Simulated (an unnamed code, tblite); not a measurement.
Compound nanocrystal family: gap (eV) at several levels, gas phase, relaxed structures; the unnamed code, xTB through tblite. Core potentials for In, Sb in the def2 sets, no spin–orbit coupling. A dash marks a value that wasn't run or was left out as unsound. The structures are stationary points that may keep the symmetry of their start.

```tsv
species	state	geometry	GFN1-xTB	GFN2-xTB	PBE-D4/def2-SVP	PBE-D4/def2-TZVP	PBE0-D4/def2-SVP	PBE0-D4/def2-TZVP
Ga10P11H28⁺, cut from wurtzite	singlet	PBE-D4/def2-SVP	3.80	3.33	3.74	3.57	5.45	5.28
Al13As13H30, cut from zinc blende	singlet	r2SCAN-D4/def2-SVP	3.33	2.57	3.74	3.71	5.38	5.34
Ga8P8H22, cut from wurtzite	singlet	PBE-D4/def2-SVP	4.46	3.93	4.22	4.03	5.96	5.75
In5Sb5H18, cut from wurtzite, disc	singlet	PBE-D4/def2-SVP	2.60	2.89	3.20	3.16	4.71	4.67
C13H30Si13, cut from zinc blende	singlet	PBE-D4/def2-SVP	4.91	4.40	5.07	–	6.98	–
Ga9Sb10H26⁺, cut from wurtzite	singlet	r2SCAN-D4/def2-SVP	2.83	–	3.09	3.04	4.61	4.55
Ga6N6, cut from wurtzite, rearranged, bare	singlet	PBE-D4/def2-SVP	1.68	0.69	0.46	–	2.35	–
Ga13P13H30, cut from zinc blende	singlet	PBE-D4/def2-SVP	4.07	3.54	3.89	3.78	5.59	5.48
Zn3H12S3, cut from zinc blende, rod	singlet	PBE0-D4/def2-SVP	5.92	3.74	4.89	4.50	7.08	6.59
```

Hardware: 139 timed runs behind this (inputs of 12 to 56 atoms) needed 1 to 11 threads of AMD EPYC 7R13 or Arm Neoverse V2, plus one NVIDIA H100 GPU for 68 of the runs. The unnamed code was a development build.
